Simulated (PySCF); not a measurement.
One of the candidates below gave these computed data.

All candidates are C6H9NS.

| technique | computed result |
| --- | --- |
| Polarisability | 107.3 au [wB97X-D/def2-SVPD] |
| Rotational structure | rotational constants A, B, C: 2.932, 0.796, 0.679 GHz [PBE0-D3(BJ)/def2-SVP] |
| UV, first state | lowest singlet excitation: 3.51 eV (353 nm, f = 0.000) [TDDFT wB97X-D/def2-SVPD] |
| Dipole | 5.24 D [wB97X-D/def2-SVPD] |
| UV, strongest line | among the 6 lowest singlet transitions: S2 at 5.18 eV (239 nm, f = 0.307) [TDDFT wB97X-D/def2-SVPD] |

The electronic properties come from PySCF, for the isolated species, density fitting. Levels stand in brackets. One conformer (not necessarily the lowest) at the PBE0-D3(BJ)/def2-SVP geometry, without solvent, vibrations or thermal averaging.

Question: Which candidate is it?
A. `C#CCN(C)C(C)=S`
B. `CC#CCN(C)C=S`
C. `CC(C)c1cscn1`
D. `C=CC[C@@H](C#N)SC`

Answer: B. It is `CC#CCN(C)C=S`. Numbering: `[CH3:1][C:2]#[C:3][CH2:4][N:5]([CH3:6])[CH:7]=[S:8]`. Its formula, C6H9NS, gives 3 degrees of unsaturation: 0 rings and 3 π bonds in the structure found. The optimised geometry has point group C1 and is an asymmetric top.

The others, at the same levels:
- `C#CCN(C)C(C)=S` fails: its computed static isotropic polarisability is 104.0 au (against 107.3 au), rotational constant A is 2.629 GHz (against 2.932 GHz) and smallest rotational constant is 0.881 GHz (against 0.679 GHz).
- `C=CC[C@@H](C#N)SC` fails: its computed lowest singlet excitation is 5.41 eV (229 nm, f = 0.003) (against 3.51 eV), strongest line among the 6 lowest singlet transitions is S5 at 7.24 eV (171 nm, f = 0.343) (against S2 at 5.18 eV) and static isotropic polarisability is 97.3 au (against 107.3 au).
- `CC(C)c1cscn1` fails: its computed lowest singlet excitation is 5.53 eV (224 nm, f = 0.000) (against 3.51 eV), strongest line among the 6 lowest singlet transitions is S2 at 5.61 eV (221 nm, f = 0.081) (against S2 at 5.18 eV) and static isotropic polarisability is 94.4 au (against 107.3 au).

Each candidate is one conformer, not necessarily the lowest. Dipoles, sizes and rotational constants follow the conformer. The torsions of the flexible species, by atom-mapped SMILES:
- `[CH3:1][C:2]#[C:3][CH2:4][N:5]([CH3:6])[CH:7]=[S:8]`: C3–C4–N5–C6 62°, C4–N5–C7–S8 -1°
- `[CH:1]#[C:2][CH2:3][N:4]([CH3:5])[C:6]([CH3:7])=[S:8]`: C2–C3–N4–C5 58°, C3–N4–C6–C7 179°
- `[CH2:1]=[CH:2][CH2:3][C@@H:4]([C:5]#[N:6])[S:7][CH3:8]`: C1–C2–C3–C4 117°, C2–C3–C4–C5 60°, C3–C4–S7–C8 -68°
- `[CH3:1][CH:2]([CH3:3])[c:4]1[cH:5][s:6][cH:7][n:8]1`: C1–C2–C4–C5 -118°

Wall times with 17 atoms in the input: TDDFT wB97X-D/def2-SVPD (4 runs), 80 s to 2.4 min each; PBE0-D3(BJ)/def2-SVP geometry optimisation (2 runs), 2 to 3.6 min each. They ran on one thread of Arm Neoverse V1 (where recorded). This isn't a like-for-like benchmark. Some hosts were shared, so the times are rough.
